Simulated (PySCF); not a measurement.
**Identify the compound**

An unknown has the formula C$_{8}$H$_{12}$. Its calculated NMR data are:

¹H NMR (600 MHz, computed): δ 7.22 (m, 1H), 6.14 (m, 1H), 6.09 (m, 1H), 5.55 (m, 1H), 5.55 (m, 1H), 5.34 (m, 1H), 5.27 (m, 1H), 2.52 (q, 2H), 1.21 (t, 3H).

¹³C{¹H} NMR (computed): δ 158.5, 141.4, 137.2, 135.7, 128.5, 127.7, 33.1, 17.9.

[PySCF 2.14.0 with density-fitted response routines: structure optimised with GFN2-xTB; shielding tensors at PBE0/pcSseg-1 (GIAO); non-relativistic Hamiltonian; equivalent nuclei averaged; in vacuum; one conformer]

Referencing at the same level of theory: ¹H (σ = 31.72 ppm) and ¹³C (σ = 186.93 ppm) vs TMS.

Task: Choose the structure that fits.
A. C=CC(=C)C1CCC1
B. C=CC#CC(C)(C)C
C. C=C1C=C1C(C)(C)C
D. C=C/C=C\C(=C)CC
E. C(=C1CC1)C1CCC1

Result: D. 

- The formula gives 3 degrees of unsaturation (no ring in the answer).
- 8 carbon signals for 8 carbons: no two carbons are equivalent.
- Carbon types of the structure: 1 × C, 3 × CH, 3 × CH2, 1 × CH3, which accounts for all hydrogens.
- δC 158.5: fully substituted alkene carbon; as expected for a trigonal carbon in a double bond.
- δC 141.4, 137.2, 135.7: alkene CH; as expected for a trigonal carbon in a double bond.
- δC 128.5, 127.7: terminal =CH2 carbon; as expected for a trigonal carbon in a double bond.
- δC 17.9: methyl carbon; saturated and bonded to C and H only.
- δH 5.55, 5.55, 5.34, 5.27: hydrogen on a terminal =CH2 carbon; olefinic region.

The others: C=CC(=C)C1CCC1 would give 7 carbon signals, not 8; C(=C1CC1)C1CCC1 would give 7 carbon signals, not 8; C=C1C=C1C(C)(C)C would give 6 carbon signals, not 8; C=CC#CC(C)(C)C would give 6 carbon signals, not 8.

Shifts are as computed. Against solution values, carbons near 30 ppm lie about +3 ppm off and those near 130 ppm about +5 ppm. Of 1211 compounds with measured shifts, 218 miss one by over three times the rms of a fit or turn the order of signals round; such compounds aren't used in these exercises. Multiplicities follow the n + 1 count of equivalent neighbours, as no J values were calculated; m marks all less simple cases, F and P coupling included.

Run times: 5 timed runs behind this (PBE0/pcSseg-1 NMR shielding; inputs of 20 atoms) took 24 to 56 s of wall time each (median 28 s), on one thread of Arm Neoverse V1 (where recorded). Some hosts were shared with other jobs.
